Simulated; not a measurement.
Species: No I. Configuration: [Rn] 5f14 7s2 (the NIST ground configuration). Calculated with a radial shooting solver on a logarithmic mesh with Libxc functionals: non-relativistic Kohn-Sham, PBE, spin-polarised, spherical densities, point nucleus; relativity is left out, which matters for an element this heavy.

Radial electron density D(r) = 4 pi r^2 rho(r):

r (bohr),D(r) (e/bohr)
0.002146,28.71
0.002979,46.71
0.004135,71.21
0.00574,99.38
0.007969,123.4
0.01106,133.1
0.01536,127.3
0.02132,126.5
0.02959,154.8
0.04075,189.9
0.05657,183.5
0.07853,169.2
0.109,192.2
0.1513,160.8
0.2101,137.3
0.2916,140.5
0.4049,67.91
0.562,55.78
0.7802,46.17
1.083,21.77
1.503,11.17
2.07,4.237
2.874,1.100
3.99,0.6142
5.539,0.3356
7.689,0.07556
10.67,0.005854
14.82,0.0001121

D(r) has 5 maxima, at r = 0.0112, 0.0456, 0.113, 0.259, 0.619 bohr, and minima at 0.0186, 0.0743, 0.194, 0.491 bohr, inside which lie 1.88, 11.41, 31.46, 62.04 electrons.

Run time: the calculation behind this took 0.24 s (wall time) on one thread (processor not recorded).
